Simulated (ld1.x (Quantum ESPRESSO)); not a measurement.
## Pseudopotential generation for La: TM, Wu–Cohen, fully relativistic.

```
Element                 : La (Z = 57)
Generator               : ld1.x (Quantum ESPRESSO) 7.5
Type                    : norm-conserving Troullier–Martins (Kleinman–Bylander form)
Functional              : Wu–Cohen
Relativity              : fully relativistic
Frozen core             : [Kr] 4d10 5s2
Valence charge          : 9
Reference configuration : 4f0 5p6 5d1 6s1.5 6p0 (charge +0.5)
Partial waves           : 5p (bound): rc 1.65 bohr; 5d (bound): rc 3.10 bohr; 4f (bound, empty): rc 1.55 bohr; 6s (bound): rc 3.60 bohr
Local potential         : the s channel
Core correction         : Bessel-smoothed model core, default radius (core density twice the valence density)
```

Open shells are filled in proportion to 2j + 1 (rel_dist='average').

All-electron outer shells of the reference configuration (Wu–Cohen, scalar-relativistic, ld1.x):

| shell | level (eV) | outermost node (bohr) | outermost maximum (bohr) |
| --- | --- | --- | --- |
| 4d | -106.60 | 0.32 | 0.68 |
| 5s | -41.73 | 0.77 | 1.41 |
| 5p | -25.17 | 0.83 | 1.58 |
| 4f | -7.17 | – | 0.75 |
| 6s | -5.98 | 1.86 | 3.69 |
| 5d | -5.71 | 0.95 | 2.21 |
| 6p | -3.28 | 2.19 | 4.63 |

What the tests gave:

| Property | Result |
| --- | --- |
| Cutoffs needed | 45 Ry and 60 Ry (the cutoffs (Ry, on a coarse ladder) from which the occupation-weighted sum of valence levels, in a spherical-Bessel basis at the reference potential, stays within 10 and 1 mRy of its value at 400 Ry) The cutoffs count occupied waves only; the empty 4f level needs 140 Ry at the loose tolerance. |
| Ghost test | no extra level below or beside the all-electron valence levels (p1/2, p3/2, d3/2, d5/2, f5/2, f7/2, s tested) (spherical-Bessel basis up to 400 Ry, 20 bohr box) |
| Largest excitation error | -820 meV (all-electron minus pseudo) for 4f0 5p6 5d1 6s0 6p2, out of 7 test configurations |

Generation and tests took about 2 s on one core of a shared server CPU.
